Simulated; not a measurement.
The same redistribution along the group B, Ga, In.

Calculated with an electronic-structure code (gas phase, PBE0-D4/def2-TZVP geometries, no zero-point term in ΔE). CCSD(T)/CBS adds triple-zeta CCSD(T) − MP2 to the extrapolated MP2 energy (def2 sets, frozen cores). Functionals use def2-TZVPP. B3LYP here is the variant with VWN-RPA as its local correlation; programs differ in this. Elements past krypton have def2 core potentials. For Ga, In outer-core shells are correlated without core-valence functions, which leaves a few kJ/mol of doubt a bond. Scalar relativity is left out up to krypton.

| reaction | B2PLYP (kJ/mol) | r2SCAN-D4 (kJ/mol) | B3LYP-D4 (kJ/mol) | MP2/CBS(def2) (kJ/mol) |
| --- | --- | --- | --- | --- |
| `CB(C)[SiH3]` + `F[C@H]1C[Si@@H]1Cl` → `CB(F)[SiH3]` + `C[C@H]1C[Si@H]1Cl` | -200 | -193 | -194 | -211 |
| `[CH3][Ga]([CH3])[SiH3]` + `F[C@H]1C[Si@@H]1Cl` → `[CH3][Ga]([F])[SiH3]` + `C[C@H]1C[Si@H]1Cl` | -182 | -177 | -177 | -192 |
| `[CH3][In]([CH3])[SiH3]` + `F[C@H]1C[Si@@H]1Cl` → `[CH3][In]([F])[SiH3]` + `C[C@H]1C[Si@H]1Cl` | -172 | -171 | -170 | -185 |

Problem. Give the CCSD(T)/CBS values in the same order. (Estimate.)

Solution. Computed: -202, -182, -175 kJ/mol.

Largest T1 diagnostic: 0.014, for `[CH3][In]([F])[SiH3]`.

Wall-clock times of runs on species here (9 to 13 atoms): PBE0-D4/def2-TZVPP single point (8 runs), 1.6 to 4.6 s each; PBE0-D4/def2-TZVP vibrational analysis (6 runs), 67 s to 3.9 min each. They ran on 2 to 4 threads of various AMD EPYC, Arm Neoverse and Intel Xeon processors (where recorded). Some hosts were shared, so the times are rough. The program was a development build.
